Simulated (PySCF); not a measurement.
Isomers of C6H7NO2Si, mass 153.025 u with the commonest isotopes. Method: PBE0/pcSseg-1 in PySCF (dipole) on a GFN2-xTB geometry, gas phase. One conformer each, none proved a minimum here; rigid rotors.

Question: Order these by out-of-plane moment Σ m c² = (Ia + Ib − Ic)/2, largest first.
A. `[CH2:1]=[C:2]1[O:3][Si@@H:4]([C:5]#[N:6])[CH:7]=[CH:8][C@@H:9]1[OH:10]` with C8–C9–O10–H -174°, C1–C2–O3–Si4 169°, C2–O3–Si4–C5 -145°, O3–Si4–C7–C8 35°, C7–C8–C9–O10 55°
B. `[OH:1][Si@:2]1([n:3]2[cH:4][cH:5][cH:6][cH:7]2)[CH:8]=[CH:9][O:10]1` with H–O1–Si2–N3 -159°, O1–Si2–N3–C4 -21°
C. `[CH:1]#[C:2][CH2:3][Si@:4]([CH3:5])([C:6]#[N:7])[C:8](=[O:9])[OH:10]` with C2–C3–Si4–C5 53°, C3–Si4–C8–O9 1°, Si4–C8–O10–H -179°
D. `[CH:1]#[C:2][C:3](=[O:4])[O:5][Si@@H:6]([CH3:7])[CH2:8][C:9]#[N:10]` with C2–C3–O5–Si6 -177°, C3–O5–Si6–C7 -179°, O5–Si6–C8–C9 -168°
E. `[CH3:1][C:2](=[O:3])/[CH:4]=[CH:5]/[Si@@H:6]([C:7]#[N:8])[CH:9]=[O:10]` with C1–C2–C4–C5 -175°, C4–C5–Si6–C7 -133°, C5–Si6–C9–O10 29°

Answer: C (116.91 u·Å²), A (71.20 u·Å²), B (39.87 u·Å²), E (38.25 u·Å²), D (31.36 u·Å²).

Question: Order these by dipole moment, largest first.
A. `[CH:1]#[C:2][CH2:3][Si@:4]([CH3:5])([C:6]#[N:7])[C:8](=[O:9])[OH:10]` with C2–C3–Si4–C5 53°, C3–Si4–C8–O9 1°, Si4–C8–O10–H -179°
B. `[CH:1]#[C:2][C:3](=[O:4])[O:5][Si@@H:6]([CH3:7])[CH2:8][C:9]#[N:10]` with C2–C3–O5–Si6 -177°, C3–O5–Si6–C7 -179°, O5–Si6–C8–C9 -168°
C. `[CH2:1]=[C:2]1[O:3][Si@@H:4]([C:5]#[N:6])[CH:7]=[CH:8][C@@H:9]1[OH:10]` with C8–C9–O10–H -174°, C1–C2–O3–Si4 169°, C2–O3–Si4–C5 -145°, O3–Si4–C7–C8 35°, C7–C8–C9–O10 55°
D. `[OH:1][Si@:2]1([n:3]2[cH:4][cH:5][cH:6][cH:7]2)[CH:8]=[CH:9][O:10]1` with H–O1–Si2–N3 -159°, O1–Si2–N3–C4 -21°
E. `[CH3:1][C:2](=[O:3])/[CH:4]=[CH:5]/[Si@@H:6]([C:7]#[N:8])[CH:9]=[O:10]` with C1–C2–C4–C5 -175°, C4–C5–Si6–C7 -133°, C5–Si6–C9–O10 29°

Answer: C (5.43 D), B (4.94 D), A (3.71 D), E (3.54 D), D (2.34 D).

Question: Order these by rotational constant C, smallest first.
A. `[CH:1]#[C:2][C:3](=[O:4])[O:5][Si@@H:6]([CH3:7])[CH2:8][C:9]#[N:10]` with C2–C3–O5–Si6 -177°, C3–O5–Si6–C7 -179°, O5–Si6–C8–C9 -168°
B. `[CH:1]#[C:2][CH2:3][Si@:4]([CH3:5])([C:6]#[N:7])[C:8](=[O:9])[OH:10]` with C2–C3–Si4–C5 53°, C3–Si4–C8–O9 1°, Si4–C8–O10–H -179°
C. `[CH3:1][C:2](=[O:3])/[CH:4]=[CH:5]/[Si@@H:6]([C:7]#[N:8])[CH:9]=[O:10]` with C1–C2–C4–C5 -175°, C4–C5–Si6–C7 -133°, C5–Si6–C9–O10 29°
D. `[OH:1][Si@:2]1([n:3]2[cH:4][cH:5][cH:6][cH:7]2)[CH:8]=[CH:9][O:10]1` with H–O1–Si2–N3 -159°, O1–Si2–N3–C4 -21°
E. `[CH2:1]=[C:2]1[O:3][Si@@H:4]([C:5]#[N:6])[CH:7]=[CH:8][C@@H:9]1[OH:10]` with C8–C9–O10–H -174°, C1–C2–O3–Si4 169°, C2–O3–Si4–C5 -145°, O3–Si4–C7–C8 35°, C7–C8–C9–O10 55°

Answer: C (466.6 MHz), A (497.6 MHz), B (674.4 MHz), D (727.7 MHz), E (770.5 MHz).

```json
{"SMILES": "C=C1O[Si@@H](C#N)C=C[C@@H]1O", "point group": "C1", "Ia (u·Å²)": "242.56", "Ib (u·Å²)": "555.77", "Ic (u·Å²)": "655.94", "κ": "-0.79", "μa (D)": "5.27", "μb (D)": "1.26", "μc (D)": "0.37"}
{"SMILES": "C#CC(=O)O[Si@@H](C)CC#N", "point group": "C1", "Ia (u·Å²)": "189.70", "Ib (u·Å²)": "888.57", "Ic (u·Å²)": "1015.56", "κ": "-0.93", "μa (D)": "4.26", "μb (D)": "2.19", "μc (D)": "1.19"}
{"SMILES": "CC(=O)/C=C/[Si@@H](C#N)C=O", "point group": "C1", "Ia (u·Å²)": "298.34", "Ib (u·Å²)": "861.23", "Ic (u·Å²)": "1083.07", "κ": "-0.80", "μa (D)": "0.66", "μb (D)": "3.18", "μc (D)": "1.40"}
{"SMILES": "O[Si@]1(n2cccc2)C=CO1", "point group": "C1", "Ia (u·Å²)": "196.96", "Ib (u·Å²)": "577.23", "Ic (u·Å²)": "694.45", "κ": "-0.84", "μa (D)": "2.16", "μb (D)": "0.55", "μc (D)": "0.71"}
{"SMILES": "C#CC[Si@](C)(C#N)C(=O)O", "point group": "C1", "Ia (u·Å²)": "331.97", "Ib (u·Å²)": "651.24", "Ic (u·Å²)": "749.39", "κ": "-0.76", "μa (D)": "0.51", "μb (D)": "2.49", "μc (D)": "2.70"}
```

Timing: 5 timed runs behind this (PBE0/pcSseg-1 NMR shielding; inputs of 17 atoms) took 28 s to 2.3 min of wall time each (median 76 s), on one thread of various Arm Neoverse and Intel Xeon processors. The hosts were shared with other jobs, which can slow a run.
